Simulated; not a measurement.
C2H5ClZn can be A, `C[CH2][Zn][Cl]`, or B, `C[CH](Cl)[ZnH]`.

Program: an electronic-structure code. Geometries: PBE0-D4/def2-TZVP. ΔE: electronic, gas phase. CCSD(T)/CBS is the MP2 limit (def2-TZVPP, def2-QZVPP) plus CCSD(T) − MP2 in def2-TZVPP, frozen cores. Functionals use def2-TZVPP. B3LYP here is the variant with VWN-RPA as its local correlation; programs differ in this. Scalar relativity is left out up to krypton. One conformer a species, not always the lowest.

A:

```xyz
9

C    -0.918   -0.719    0.203
C     0.094    0.043   -0.648
Zn    1.374    1.107    0.348
Cl    2.767    2.265    1.434
H    -1.607   -1.295   -0.423
H    -1.526   -0.049    0.816
H    -0.435   -1.425    0.882
H     0.669   -0.648   -1.272
H    -0.417    0.721   -1.339
```

B:

```xyz
9

C     1.0149    0.6004   -0.0403
C    -0.0948   -0.2986    0.4542
Cl   -1.1247    0.6097    1.6569
Zn   -1.4627   -0.9103   -0.8142
H     1.6269    0.9783    0.7849
H     1.6676    0.0357   -0.7139
H     0.6311    1.4619   -0.5908
H     0.3211   -1.1226    1.0357
H    -2.5796   -1.3544   -1.7726
```

Problem. Which isomer does CCSD(T)/CBS put lower? Give the gap. (Estimate.)

Solution. Computed: A, by 206.1 kJ/mol.

Problem. Give E(B) − E(A) in kJ/mol with ωB97M-V, CCSD(T)/def2-TZVPP, B3LYP-D4, B2PLYP, PBE-D4, CCSD/def2-TZVPP, r2SCAN-D4. (Estimate.)

Solution. Computed: ωB97M-V 198.4, CCSD(T)/def2-TZVPP 200.5, B3LYP-D4 197.6, B2PLYP 204.3, PBE-D4 190.1, CCSD/def2-TZVPP 204.9, r2SCAN-D4 199.9. None reverses the order clearly.

Largest T1 diagnostic: 0.014.

The D4 term adds −5.8 kJ/mol with B3LYP and −2.9 kJ/mol with PBE0; it sums over pairs of atoms, weighted by their polarisabilities, and B3LYP, whose exchange is more repulsive, gets the larger term. In def2-TZVPP, CCSD(T) changes the Hartree–Fock value by −21.1 kJ/mol (the triples alone add −4.4 kJ/mol) and MP2 changes it by −16.5 kJ/mol.

Wall times of runs on species here (9 atoms): PBE-D4/def2-TZVPP single point (2 runs), 1.9 to 2.6 s each; PBE0-D4/def2-TZVPP single point (2 runs), 2.5 to 3.2 s each; r2SCAN-D4/def2-TZVPP single point (2 runs), 3.8 to 5.5 s each; B97M-V/def2-TZVPP single point, 6.5 s; PBE0-D4/def2-TZVP relaxation (2 runs), 12 to 26 s each; PBE0-D4/def2-TZVP vibrational analysis, 1.7 min. They ran on 4 threads of Arm Neoverse V1 or Arm Neoverse V2. The hosts were shared with other jobs. The program was a development build.
